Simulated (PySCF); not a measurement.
Ga(H)(OH)(OMe) (CH5GaO2), SMILES C[O][GaH][OH]. Atoms are numbered in the order given.

```xyz
9

Ga    -0.3709     0.5685     0.0000
H     -1.6279     1.4908     0.0000
O      1.3664     1.0615     0.0000
H      1.4728     2.0301     0.0000
O     -0.5828    -1.2121     0.0000
C      0.4995    -2.1239     0.0000
H      0.4443    -2.7820     0.8971
H      0.4443    -2.7820    -0.8971
H      1.4982    -1.6315     0.0000
```
Charge 0, spin multiplicity 1.

Coordinates come from a PBE-D3(BJ)/def2-SVP optimisation. The structure was generated by enumeration; whether it is a known compound was not checked. One conformer was computed; it need not be the lowest.

Method: CAM-B3LYP/def2-TZVP run with PySCF.

ESP charges are fitted to the potential on shells at 1.4 to 2.0 van der Waals radii. Atomic charges (e):

```tsv
atom	meta-Löwdin	Mulliken	IAO	ESP fit
Ga1	0.82	0.54	0.95	0.87
H2	-0.06	-0.04	-0.13	-0.19
O3	-0.72	-0.56	-0.77	-0.71
H4	0.34	0.31	0.35	0.36
O5	-0.58	-0.41	-0.61	-0.53
C6	-0.10	-0.19	-0.17	0.07
H7	0.10	0.11	0.13	0.04
H8	0.10	0.11	0.13	0.04
H9	0.10	0.13	0.12	0.04
```
